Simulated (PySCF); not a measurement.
# What settings do to a single point of Lu(OCH3)3

The sound run of Lu(OCH3)3 (singlet in the valence; each metal's 4f electrons, 14 of them, lie in its core potential, out of spins and levels) uses PySCF 2.14.0, RKS B3LYP, Lu lcecp-1-SVP with ECP60, O def2-SVP, C def2-SVP, H def2-SVP; non-relativistic Hamiltonian with scalar-relativistic core potentials where named; density fitting; no spin-orbit coupling, grid (50, 194), threshold 1e-8 Eh and 55 cycles, at the relaxed geometry:

```xyz
16

Lu    0.0000    0.0000   -0.0099
O     2.0144    0.0044   -0.0015
C     3.4015   -0.0005    0.0096
H     3.8211    0.2990   -0.9718
H     3.8106    0.7038    0.7617
H     3.8114   -1.0035    0.2446
O    -1.0110    1.7423   -0.0015
C    -1.7003    2.9461    0.0096
H    -2.1694    3.1597   -0.9718
H    -2.5148    2.9482    0.7617
H    -1.0366    3.8025    0.2446
O    -1.0034   -1.7467   -0.0015
C    -1.7012   -2.9455    0.0096
H    -1.6516   -3.4586   -0.9718
H    -1.2958   -3.6519    0.7617
H    -2.7748   -2.7990    0.2446
```

There Lu1 has a Mulliken charge of 1.09 e and the dipole about the centre of mass is 0.05 D. Each run below changes one thing and starts from free metal ions and neutral atoms unless it says otherwise; with 55 cycles, smearing, a level shift and second-order steps follow where DIIS fails, and their cycles count. Energy shifts count from the sound run. On f atoms grids over 110 angular points are at least (60, 302).

```json
{"change": "grid (15, 26)", "outcome": "converged", "cycles": "9", "energy shift (eV)": "2.21", "largest force component (eV/Å)": "2.50", "charge on Lu1 (e)": "1.01", "dipole about the centre of mass (D)": "0.01"}
{"change": "all coordinates × 1.05", "outcome": "converged", "cycles": "9", "energy shift (eV)": "1.03", "largest force component (eV/Å)": "1.58", "charge on Lu1 (e)": "1.16", "dipole about the centre of mass (D)": "0.05"}
{"change": "threshold 1e-06", "outcome": "converged", "cycles": "7", "energy shift (eV)": "0.0000", "largest force component (eV/Å)": "0.01", "charge on Lu1 (e)": "1.09", "dipole about the centre of mass (D)": "0.05"}
```

(1) How does the run with this change end: charge changed by -3, spin kept, limit 66 cycles?

Unsound on purpose, so not properties of the compound: grid (15, 26).

Forces carry noise of the integration grid, about 0.01 to 0.03 eV/Å.

A frequency check found unstable modes (3, the lowest at -34 cm⁻¹), so the relaxed geometry is a saddle point, or these are noise. An lcecp potential fixes the number of 4f electrons, so in runs with it no electron can move into or out of that shell.

Answers

(1) outcome refused.

Timing: 5 of the runs behind this (PySCF; inputs of 16 atoms) needed 4.9 to 39 s of wall time each (median 7.8 s), on 4 threads of Arm Neoverse V2. The hosts were shared with other jobs.
